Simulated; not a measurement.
Task: Ac XXI, configuration [Xe] 4f14 5d1. All-electron calculation, non-relativistic Kohn-Sham, LDA (Slater exchange, Perdew-Wang correlation), spin-unpolarised, spherical densities, point nucleus; relativity is left out, which matters for an element this heavy. Program: a radial shooting solver on a logarithmic mesh with Libxc functionals. Some entries of the table are withheld. Estimate them.

orbital  occ.  eigenvalue (eV)  r(max) (bohr)  <r^2> (bohr^2)
1s          2        -94129.38        0.01129       0.0003862
2s          2        -16561.54        0.06114        0.005944
2p          6        -16022.04        0.04732        0.004367
3s          2        -4435.071         0.1656         0.03600
3p          6        -4172.618         0.1552             (1)
3d         10        -3681.540         0.1211         0.02495
4s          2        -1399.607         0.3623             (2)
4p          6        -1279.961         0.3592          0.1640
4d         10        -1057.186            (3)          0.1636
4f         14        -749.9292         0.2958          0.1560
5s          2        -591.5068         0.7334          0.6312
5p          6        -543.0316         0.7524             (4)
5d          1        -456.4274         0.7945             (5)

Result: 
(1) 3p <r^2> (bohr^2): 0.03289
(2) 4s <r^2> (bohr^2): 0.1630
(3) 4d r(max) (bohr): 0.3469
(4) 5p <r^2> (bohr^2): 0.6718
(5) 5d <r^2> (bohr^2): 0.7672

Time and hardware: the run behind this took 0.14 s (wall time) on one thread (processor not recorded).
